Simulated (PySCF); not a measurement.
Two species compared at the same levels of theory.

First species: C5H8N2.
SMILES: `C=C[C@@H]1C=NNC1`

Second species: C5H8O2.
InChI=1S/C5H8O2/c6-5-2-1-3-7-4-5/h1-2,5-6H,3-4H2/t5-/m0/s1

Levels: wB97X-D/def2-SVPD for HOMO energy, LUMO energy, HOMO–LUMO gap and static isotropic polarisability; TDDFT wB97X-D/def2-SVPD for lowest singlet excitation; TDA wB97X-D/def2-SVPD for lowest triplet excitation (Tamm–Dancoff). Geometries: GFN2-xTB. All species are isolated and taken at one optimised geometry, non-relativistic unless stated; the electronic structure was computed with PySCF and density fitting.

```
                                property  column X  column Y
                             HOMO energy  -9.16 eV  -8.00 eV
                             LUMO energy   1.80 eV   1.51 eV
                           HOMO–LUMO gap  10.96 eV   9.51 eV
               lowest singlet excitation   6.34 eV   5.34 eV
lowest triplet excitation (Tamm–Dancoff)   4.54 eV   3.73 eV
         static isotropic polarisability   65.0 au   73.3 au
```

(1) Which column belongs to which species?

(2) How does each property change from the first species to the second?

Answers

(1) Column X is the second species and column Y the first. The first has 15 atoms and 52 electrons, the second 15 and 54.

(2) HOMO energy -1.16 eV; LUMO energy +0.29 eV; HOMO–LUMO gap +1.45 eV; lowest singlet excitation +1.00 eV; lowest triplet excitation (Tamm–Dancoff) +0.81 eV; static isotropic polarisability -8.3 au.

On the first: S1 lies 4.17 eV below the HOMO–LUMO gap; its leading configuration is HOMO→LUMO, weight 0.92. The 8 singlets span 5.34 to 7.59 eV, and their oscillator strengths add up to 0.56.

On the second: The vertical singlet–triplet gap S1 − T1 is 1.80 eV (TDDFT singlet less Tamm–Dancoff triplet; S1: HOMO→LUMO, weight 0.80; T1: HOMO−1→LUMO, weight 0.55, beside HOMO→LUMO, weight 0.36). The polarisability is 9.63 Å³ as a volume (1 au = 0.148185 Å³), or 1.20 au for each of the 54 electrons.

One conformer stands for the species.

Of two timed runs behind this (TDDFT wB97X-D/def2-SVPD; inputs of 15 atoms), the shorter took 72 s of wall time and the longer 2.4 min, on one thread of Intel Xeon at 2.5 GHz (where recorded). Some hosts were shared with other jobs, which can slow a run.
